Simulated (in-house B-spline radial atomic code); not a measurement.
**KLI/ALDAx excitations of Fr+**

Method: KLI/ALDAx. Computed with a B-spline radial code for spherical atoms: linear response of the closed shell [Xe] 4f14 5d10 6s2 6p6 with the adiabatic LDA exchange kernel on the exchange-only KLI potential; scalar-relativistic (spin-free one-electron X2C), finite nucleus, no spin-orbit coupling, no double excitations, S, P, D and F terms only; shells from n = 4 respond. Only terms of natural parity with L up to 3 were computed.

Spin-orbit coupling is strong here, so these LS terms don't match observed levels.

Command:
```bash
python run_td.py task.json out
```
Settings (radii: box in bohr, nucleus in fm):
```
Z                        87
electrons                86
configuration            [Xe] 4f14 5d10 6s2 6p6
hamiltonian              x2c
method                   kli
box_radius               41.61
rms_radius               5.6951
intervals                108
```

Cost of the run: 5.4 s on 1 thread of Intel(R) Xeon(R) 6975P-C (Granite Rapids), on a shared host.

The lowest states, in the order of their Tamm-Dancoff energies; the method's threshold (minus the highest occupied level) is 21.867 eV. Labels give the largest channel, * marks a mixed state, and oscillator strengths are full-response dipole values. Semilocal kernels can invert the small singlet-triplet splittings of Rydberg terms. Energies in eV:

| state | full response | Tamm-Dancoff | oscillator strength |
| --- | --- | --- | --- |
| 6p → 7s 3P | ? | ? | - |
| 6p → 7s 1P | 11.949 | 11.963 | 0.474 |
| 6p → 6d 3P | 12.713 | 12.753 | - |
| 6p → 6d 3F | 12.900 | 12.939 | - |
| 6p → 6d 1F | 13.686 | 13.700 | - |
| 6p → 7p 3S | 14.254 | 14.275 | - |
| 6p → 7p 3D | 14.585 | 14.592 | - |
| 6p → 7p 1D | 14.767 | 14.773 | - |
| 6p → 6d 1P | 15.221 | 15.451 | 3.04 |
| 6p → 7p 1S | 15.470 | 15.545 | - |
| 6p → 8s 3P | 17.033 | 17.036 | - |
| 6p → 8s 1P | 17.153 | 17.159 | 0.172 |
| 6p → 5f 3D | 17.248 | 17.271 | - |
| 6p → 7d 3P | 17.648 | 17.655 | - |
| 6p → 7d 3F | 17.699 | 17.705 | - |
| 6p → 7d 1F | 17.850 | 17.853 | - |
| 6p → 5f 1D | ? | ? | - |
| 6p → 8p 3S | 18.007 | 18.013 | - |
| 6p → 8p 3D | 18.099 | 18.101 | - |
| 6p → 8p 1D | 18.168 | 18.172 | - |
| 6p → 7d 1P | 18.284 | 18.377 | 0.833 |
| 6p → 8p 1S | 18.398 | 18.428 | - |

Problem. Where does 6p → 7s 3P lie?

Solution. At 11.364 eV in full response, 11.399 eV in Tamm-Dancoff.

Problem. Where does 6p → 5f 1D lie?

Solution. At 17.966 eV in full response, 17.981 eV in Tamm-Dancoff.

Problem. How large is the singlet-triplet splitting of 6p → 7s (P terms) in Tamm-Dancoff?

Solution. 0.564 eV, from the unrounded values.

Problem. What polarisabilities and dispersion coefficient does the method give?

Solution. Dipole 20.21 bohr³, quadrupole 124.6 bohr⁵, C6 208.7 hartree·bohr⁶ for two such species.
